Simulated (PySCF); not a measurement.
Computed shifts of a molecule C₄H₉NS, PySCF with KT2/pcSseg-1, GIAO, gas phase, atoms alike by connectivity averaged where their shifts nearly agree, in ppm (number of nuclei): ¹³C: 165.1 (1), 41.7 (1), 21.9 (1), 21.2 (1). ¹⁵N: 309.5 (1). ¹H: 3.55 (3), 2.34 (3), 2.14 (3). References: ¹³C against TMS (σ = 185.1 ppm); ¹⁵N against NH3 (σ = 266.2 ppm); ³³S against H2S (σ = 723.0 ppm); ¹H against TMS (σ = 31.47 ppm), references at their B3LYP-D3(BJ)/def2-TZVP geometries, non-relativistic. Geometry optimised at B3LYP-D3(BJ)/def2-SVP. Other conformers were not sampled.

### Question
Pick the molecule that these values belong to.
A) C/C=N/CCS
B) CCS/C=N/C
C) CC/N=C\SC
D) C/N=C(\C)SC

### Answer
D, C/N=C(\C)SC
